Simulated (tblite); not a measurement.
Species: C₆H₅NP₂.
Atom-mapped SMILES: `[CH3:1][c:2]1[cH:3][p:4][cH:5][p:6][c:7]1[C:8]#[N:9]` (hydrogens: H10, H11, H12 on C1; H13 on C3; H14 on C5)

Calculated harmonic vibrations of the isolated species, GFN2-xTB (tblite), most abundant isotopes, no scaling. Against measured fundamentals such values can be off by several per cent, at times by over 20.

Harmonic wavenumbers (cm⁻¹): 69.9, 85.2, 137.3, 144.4, 230.1, 285.4, 294.2, 344.8, 374.4, 484.5, 511.5, 563.2, 584.4, 627.0, 753.9, 766.2, 812.6, 869.5, 976.8, 1020.2, 1034.9, 1060.9, 1140.9, 1200.2, 1252.4, 1405.1, 1413.4, 1449.0, 1469.6, 1486.9, 2348.1, 3004.2, 3004.5, 3019.1, 3024.1, 3041.4.

A = 2028, B = 1027, C = 684.4 MHz; mass 152.990 u (most abundant isotopes); point group Cs, symmetry number 1.

Q: Zero-point energy?

A: ½Σν̃ = 20145 cm⁻¹ = 57.60 kcal/mol.

Q: Give the ideal-gas entropy at 298.15 K and 1 bar in the rigid-rotor, harmonic-oscillator model (classical rotation).

A: Translation 41.01, rotation 29.80, vibration 24.70: S = 95.5 cal/(mol K).

Q: And Cp and H(298.15 K) − H(0)?

A: Cp = 34.76 cal/(mol K), of which vibrations give 26.81 (their classical limit is 36 R = 71.5); H(298.15 K) − H(0) = 6.41 kcal/mol without the zero-point energy, 4.04 from vibrations.

Q: What must be added to the electronic energy to get the Gibbs energy at 298.15 K and 1 bar?

A: ZPE + [H(298.15 K) − H(0)] − T·S = 57.60 + 6.41 − 28.48 = 35.53 kcal/mol.

Q: How do the functions run with temperature in this model?

A: 
```json
{"T (K)": "50", "S (cal/(mol K))": "58.5", "Cp (cal/(mol K))": "12.0", "H − H(0) (kcal/mol)": "0.47", "G − H(0) (kcal/mol)": "-2.46", "ln q(vib)": "0.27"}
{"T (K)": "100", "S (cal/(mol K))": "68.5", "Cp (cal/(mol K))": "17.2", "H − H(0) (kcal/mol)": "1.20", "G − H(0) (kcal/mol)": "-5.65", "ln q(vib)": "1.17"}
{"T (K)": "373.15", "S (cal/(mol K))": "103.9", "Cp (cal/(mol K))": "40.3", "H − H(0) (kcal/mol)": "9.23", "G − H(0) (kcal/mol)": "-29.55", "ln q(vib)": "7.32"}
{"T (K)": "500", "S (cal/(mol K))": "116.8", "Cp (cal/(mol K))": "47.9", "H − H(0) (kcal/mol)": "14.85", "G − H(0) (kcal/mol)": "-43.57", "ln q(vib)": "10.14"}
{"T (K)": "750", "S (cal/(mol K))": "138.3", "Cp (cal/(mol K))": "57.8", "H − H(0) (kcal/mol)": "28.16", "G − H(0) (kcal/mol)": "-75.55", "ln q(vib)": "15.37"}
{"T (K)": "1000", "S (cal/(mol K))": "155.8", "Cp (cal/(mol K))": "63.9", "H − H(0) (kcal/mol)": "43.42", "G − H(0) (kcal/mol)": "-112.38", "ln q(vib)": "20.08"}
```

q(vib) and H(0) count from the zero-point level.

Hindered rotation and anharmonicity are outside this model.

Hardware: Arm Neoverse N1, one thread, shared host with 64 logical CPUs at a one-minute load of 58. Cost: 0.89 s wall. This covers the Hessian and the dipole derivatives.
